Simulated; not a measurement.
Gd+, 63 electrons, occupied as [Xe] 4f7 5d1 6s1.

All-electron calculation, scalar-relativistic Kohn-Sham, SCAN, spin-unpolarised, spherical densities, finite nucleus; meta-GGA in the generalised Kohn-Sham scheme; Fermi nuclear charge, rms radius 5.1569 fm. Program: a radial shooting solver on a logarithmic mesh with Libxc functionals.

Energy parts (eV):
total: -306719.56
kinetic: 329326.22
electron-nucleus: -747723.01
Hartree: 118464.14
exchange-correlation: -6786.91

Orbitals (lengths in bohr, moments of r in powers of bohr; r(max) is where P^2 peaks):
orbital  occ.  eigenvalue (eV)      <r^4>   r(max)
1s          2        -50176.35  1.142e-06  0.01392
2s          2        -8312.577  0.0001814  0.07892
2p          6        -7393.993  0.0001358  0.06396
3s          2        -1857.517   0.006989   0.2238
3p          6        -1570.845   0.007351   0.2198
3d         10        -1192.754   0.005898   0.1803
4s          2        -383.2966     0.1724   0.5158
4p          6        -288.3046     0.2262   0.5381
4d         10        -156.6481     0.3591   0.5589
4f          7         -14.9423      2.782   0.5669
5s          2         -57.2718      5.923    1.192
5p          6         -34.2518      11.82    1.358
5d          1          -8.2669      115.5    1.955
6s          1          -9.3167      340.6    3.260

The highest occupied level is 5d at -8.267 eV. For comparison, the ionisation energy in NIST's Atomic Spectra Database is 12.08 eV (semi-empirical). In exact Kohn-Sham theory the highest level is minus the ionisation energy, but local and semilocal functionals leave it too shallow, through self-interaction and a potential that decays too fast; potentials with the right tail come closer. Summed over all electrons, <r^2> = 59.27 bohr^2, which gives a Langevin (diamagnetic) susceptibility term of -46.9 x 10^-6 cm^3/mol. The electron density at the nucleus is 6.58e+05 e/bohr^3 (large components only).

Beside tabulated values, note that spin-unpolarised runs miss the spin-polarisation part of the exchange energy of open shells.

Empty levels of this run are not shown, since the potential may be unsettled where no density lies.

Time and hardware: the run behind this took 0.14 s on one thread (processor not recorded).
